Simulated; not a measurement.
Computed with an electronic-structure code on PBE0-D4/def2-TZVP structures; ΔE is electronic, products minus reactants. CCSD(T)/CBS is the MP2 limit (def2-TZVPP, def2-QZVPP) plus CCSD(T) − MP2 in def2-TZVPP, frozen cores. Functionals use def2-TZVPP. Each species was taken in one conformer, which may not be the lowest.

Reaction (cleavage of the B–B bond): `BBC[SiH3]` + `CN[SiH2]F` → `BN(C)[SiH2]F` + `BC[SiH3]`

CCSD(T)/CBS gives -146.2 kJ/mol.

Task: Another level gave -138.1 kJ/mol. Which?
A. B2PLYP/def2-TZVPP
B. r2SCAN/def2-TZVPP
C. SCS-MP2/def2-TZVPP
D. PBE-D4/def2-TZVPP

Result: B. r2SCAN -138.1, B2PLYP -145.9, PBE-D4 -134.1, SCS-MP2/def2-TZVPP -153.5 kJ/mol.

Largest T1 diagnostic among the species: 0.012.

The D4 term adds −3.2 kJ/mol with B3LYP and −1.5 kJ/mol with PBE0; it sums over pairs of atoms, weighted by their polarisabilities, and B3LYP, whose exchange is more repulsive, gets the larger term. In def2-TZVPP, CCSD(T) changes the Hartree–Fock value by −7.1 kJ/mol (the triples alone add −2.8 kJ/mol) and MP2 changes it by −13.6 kJ/mol.

B3LYP here is the variant with VWN-RPA as its local correlation; programs differ in this.

CCSD(T)/CBS has its own doubt, a few kJ/mol and more with outer-core shells, so smaller differences from it don't rank the levels.

Wall times of runs on species here (10 to 12 atoms): PBE-D4/def2-TZVPP single point (4 runs), 2.6 to 4.3 s each on 2 to 4 threads; PBE0-D4/def2-TZVP vibrational analysis (3 runs), 96 s to 3.5 min each on 2 threads. They ran on AMD EPYC 7R13 or Arm Neoverse V1. The hosts were shared, so the times are rough. The program was a development build.
